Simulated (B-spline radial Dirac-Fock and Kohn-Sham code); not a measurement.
**Fr⁴⁺: non-radiative channels of the M2 vacancy**

System: francium as Fr⁴⁺, configuration [Xe] 4f14 5d10 6s2 6p3.

These are calculated numbers from a radial B-spline solver; the model is independent-particle rates on relativistic LDA orbitals of the hole state (multipoles up to L = 3, Coulomb Auger matrix elements, transition energies from Dirac-Fock). Kinetic energies are configuration averages from the vacuum level; the two-hole energies are estimated from single-hole states.

```
transition  kinetic energy (eV)  width (meV)  share (%)
   M2-M5N1                70.55          125        0.9
   M2-M4N2                82.91          817        6.0
   M2-M5N2                217.5          911        6.7
   M2-M4N3                253.8          665        4.9
   M2-M3N6                305.6          484        3.5
   M2-M3N7                314.1          417        3.1
   M2-M5N3                389.5         75.6        0.6
   M2-M4N4                492.7          285        2.1
   M2-M4N5                523.2          396        2.9
   M2-M4N6                838.9         2560       18.7
   M2-M4N7                845.0         4000       29.3
   M2-M4O1                876.8          185        1.4
   M2-M4O2                    –          148        1.1
   M2-M4O3                971.5          134        1.0
   M2-M5N6                972.2          121        0.9
   M2-M5N7                981.5         76.4        0.6
   M2-M4O5               1063.6         73.1        0.5
   M2-M5O2                    –          127        0.9
   M2-N2N3               2384.2          142        1.0
   M2-N2N4               2626.1          145        1.1
   M2-N2N5               2652.5          229        1.7
   M2-N2N6               2966.9         92.9        0.7
   M2-N2N7               2972.7          154        1.1
   M2-N6N7               3724.4          157        1.2
```

A dash stands for an energy that rests on an unreliable hole state.

Coster-Kronig rates are the weakest part of this model and often come out 1.5 to 2.5 times too large. The listed channels hold 92 % of the non-radiative rate. Summed by principal shells, of 13.7 eV in all: MMN 80.4 %, MNN 9.2 %, MMO 7.3 %, MNO 2.1 %, MMP 0.7 %.
